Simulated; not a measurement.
Reactions of CH$_{6}$BNSi (`B[SiH2]C=N`).

Calculated with an electronic-structure code (gas phase, PBE0-D4/def2-TZVP geometries, no zero-point term in ΔE). CCSD(T)/CBS is the MP2 limit (def2-TZVPP, def2-QZVPP) plus CCSD(T) − MP2 in def2-TZVPP, frozen cores. This one scheme is used for every species. Functionals use def2-TZVPP. B3LYP here is the variant with VWN-RPA as its local correlation; programs differ in this. For Br, Ge, Se outer-core shells are correlated without core-valence functions, which leaves a few kJ/mol of doubt a bond. Scalar relativity is left out up to krypton. One conformer a species, not always the lowest. Close contacts that the SMILES don't draw, and that count in the energies: Se···B 2.27 Å in `BC(N)=[Se]`.

```json
{"reaction": "`B[SiH2]C=N` + `CCO` → `B[SiH2]OCC` + `C=N`", "PBE0-D4 (eV)": "-0.90", "B3LYP-D4 (eV)": "-1.01", "CCSD(T)/CBS(def2) (eV)": "-1.00"}
{"reaction": "`B[SiH2]C=N` + `FCC(F)Cl` → `BCC(F)Cl` + `N=C[SiH2]F`", "PBE0-D4 (eV)": "-2.44", "B3LYP-D4 (eV)": "-2.52", "CCSD(T)/CBS(def2) (eV)": "-2.61"}
{"reaction": "`B[SiH2]C=N` + `CCNC` → `BN(C)CC` + `N=C[SiH3]`", "PBE0-D4 (eV)": "-1.76", "B3LYP-D4 (eV)": "-1.84", "CCSD(T)/CBS(def2) (eV)": "-1.84"}
{"reaction": "`B[SiH2]C=N` + `N[SiH3]` → `BN[SiH3]` + `N=C[SiH3]`", "PBE0-D4 (eV)": "-1.61", "B3LYP-D4 (eV)": "-1.70", "CCSD(T)/CBS(def2) (eV)": "-1.67"}
{"reaction": "`B[SiH2]C=N` + `N#CO` → `BOC#N` + `N=C[SiH3]`", "PBE0-D4 (eV)": "-1.39", "B3LYP-D4 (eV)": "-1.53", "CCSD(T)/CBS(def2) (eV)": "-1.52"}
{"reaction": "`B[SiH2]C=N` + `C[SiH](O)Br` → `BO[SiH](C)Br` + `N=C[SiH3]`", "PBE0-D4 (eV)": "-1.54", "B3LYP-D4 (eV)": "-1.67", "CCSD(T)/CBS(def2) (eV)": "-1.63"}
{"reaction": "`B[SiH2]C=N` + `NC(F)=[Se]` → `N=C[SiH2]F` + `BC(N)=[Se]`", "PBE0-D4 (eV)": "-2.69", "B3LYP-D4 (eV)": "-2.70", "CCSD(T)/CBS(def2) (eV)": "-2.81"}
{"reaction": "`B[SiH2]C=N` + `C=C(N)[O][GeH3]` → `BC(=C)[O][GeH3]` + `N=C[SiH2]N`", "PBE0-D4 (eV)": "-1.11", "B3LYP-D4 (eV)": "-1.24", "CCSD(T)/CBS(def2) (eV)": "-1.30"}
{"reaction": "`B[SiH2]C=N` + `C[N]1[CH2][AlH]1` → `B[N]1[CH2][AlH]1` + `C[SiH2]C=N`", "PBE0-D4 (eV)": "-2.26", "B3LYP-D4 (eV)": "-2.31", "CCSD(T)/CBS(def2) (eV)": "-2.32"}
```

Largest T1 diagnostic: 0.018, for `BC(N)=[Se]`.

Wall-clock times of runs on species here (4 to 15 atoms): PBE0-D4/def2-TZVPP single point (24 runs), 0.6 to 10 s each; B3LYP-D4/def2-TZVPP single point (24 runs), 0.85 to 17 s each; MP2/def2-QZVPP single point (21 runs), 6 to 73 s each; PBE0-D4/def2-TZVP relaxation (24 runs), 4 to 77 s each; CCSD(T)/def2-TZVPP single point (24 runs), 2.5 s to 14 min each; PBE0-D4/def2-TZVP vibrational analysis (20 runs), 11 s to 17 min each. They ran on 2 to 4 threads of various AMD EPYC, Arm Neoverse and Intel Xeon processors (where recorded). Some hosts were shared with other jobs. The program was a development build.
